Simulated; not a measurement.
Problem. At IV, configuration [Hg] 6p2. Method: scalar-relativistic Kohn-Sham, PBEsol, spin-polarised, spherical densities, point nucleus; open shells are filled with parallel spins first (spin-orbit coupling, left out, can overturn this in heavy ions); computed with a radial shooting solver on a logarithmic mesh with Libxc functionals. Some entries of the table are withheld. Estimate them.

orbital  occ.  eigenvalue (eV)  <1/r> (bohr^-1)  r(max) (bohr)
1s up       1        -95943.30            107.4       0.009294
1s down     1        -95943.25            107.4       0.009294
2s up       1        -17418.64            25.24        0.05431
2s down     1        -17418.62            25.24        0.05431
2p up       3        -14815.64            21.86        0.04556
2p down     3        -14815.60            21.86        0.04556
3s up       1        -4272.771            9.343         0.1533
3s down     1        -4272.741            9.343         0.1533
3p up       3        -3534.612            8.371         0.1542
3p down     3        -3534.578            8.371         0.1542
3d up       5        -2817.262            7.833         0.1257
3d down     5        -2817.231            7.833         0.1257
4s up       1        -1029.226            4.043         0.3434
4s down     1        -1029.177            4.043         0.3434
4p up       3        -787.5572            3.612         0.3637
4p down     3        -787.5038            3.612         0.3637
4d up       5        -518.9174            3.255         0.3685
4d down     5        -518.8577            3.255         0.3685
4f up       7        -224.9508            2.883         0.3273
4f down     7        -224.8847            2.883         0.3273
5s up       1        -216.8292            1.744         0.7355
5s down     1        -216.6908            1.744         0.7355
5p up       3        -147.0372            1.500         0.8192
5p down     3        -146.8911            1.501         0.8193
5d up       5         -69.7257            1.174         0.9644
5d down     5         -69.3777            1.180         0.9635
6s up       1         -48.0810           0.6963          1.682
6s down     1         -46.4673           0.7052          1.665
6p up       2              (1)           0.5646          2.027
6p down     0              (2)           0.5661          2.010

Solution. 
(1) 6p up eigenvalue (eV): -33.1637
(2) 6p down eigenvalue (eV): -31.2625

Run time: the run behind this took 0.34 s of wall time on one thread (processor not recorded).
